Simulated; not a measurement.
The gradient vanishes at this geometry of CH9NSi2 (point group C1).

```xyz
13

C      1.6849     1.1214    -0.1319
Si     1.0742    -0.6201     0.2354
Si    -1.2521    -0.7136     0.5185
N     -2.0367    -0.0625    -0.8780
H      2.7726     1.1330    -0.2312
H      1.4102     1.8101     0.6701
H      1.2600     1.4973    -1.0657
H      1.4838    -1.5353    -0.8680
H      1.7118    -1.1186     1.4892
H     -1.5985    -0.0356     1.8105
H     -1.7096    -2.1240     0.6572
H     -1.7718     0.8496    -1.2141
H     -3.0287    -0.2019    -0.9921
```
Charge 0, spin multiplicity 1.

Q: Is this stationary point a minimum or a saddle point for PBE0/def2-TZVP, restricted? Give the evidence from the Hessian.

A: Minimum. Vibrational wavenumbers (cm⁻¹): 43, 111, 153, 175, 208, 401, 405, 415, 497, 618, 665, 688 (the lowest ones).
